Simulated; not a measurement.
Reactions of AlClH6Si2, SMILES `[AlH2][SiH]([SiH3])Cl`.

Computed with an electronic-structure code on PBE0-D4/def2-TZVP structures; ΔE is electronic, products minus reactants. CBS: MP2 limit from def2 TZ/QZ plus the TZ coupled-cluster correction, frozen cores. This one scheme is used for every species. Functionals use def2-TZVPP. For Sc outer-core shells are correlated without core-valence functions, which leaves a few kJ/mol of doubt a bond. Scalar relativity is left out up to krypton. One conformer a species, not always the lowest. Close contacts that the SMILES don't draw, and that count in the energies: Cl···Al 2.56 Å in `[AlH2][SiH]([SiH3])CCl`.

| reaction | CCSD(T)/CBS(def2) (kJ/mol) |
| --- | --- |
| `[AlH2][SiH]([SiH3])Cl` + `CCl` → `[AlH2][SiH]([SiH3])CCl` + HCl | 78 |
| `[AlH2][SiH]([SiH3])Cl` + `BN1C[SiH2]1` → `[AlH2][N]1C[SiH2]1` + `B[SiH]([SiH3])Cl` | 48 |
| `[AlH2][SiH]([SiH3])Cl` + `[OH][Sc]([OH])[OH]` → `[OH][Sc]([OH])[O][SiH3]` + `[AlH2][SiH2]Cl` | ? |
| `[AlH2][SiH]([SiH3])Cl` → `[AlH2][SiH3]` + `[SiH]Cl` | 200 |

(1) Fill in the missing values. (An estimate is asked.)

Largest T1 diagnostic: 0.016, for `[OH][Sc]([OH])[OH]`.

Results:

(1) Computed: `[AlH2][SiH]([SiH3])Cl` + `[OH][Sc]([OH])[OH]` → `[OH][Sc]([OH])[O][SiH3]` + `[AlH2][SiH2]Cl`: -107.1 kJ/mol.

Wall times of runs on species here (2 to 13 atoms): PBE0-D4/def2-TZVPP single point (12 runs), 0.2 to 6.5 s each; PBE0-D4/def2-TZVP vibrational analysis (12 runs), 1.5 s to 4.3 min each. They ran on 2 to 4 threads of various AMD EPYC, Arm Neoverse and Intel Xeon processors (where recorded). Some hosts were shared, so the times are rough. The program was a development build.
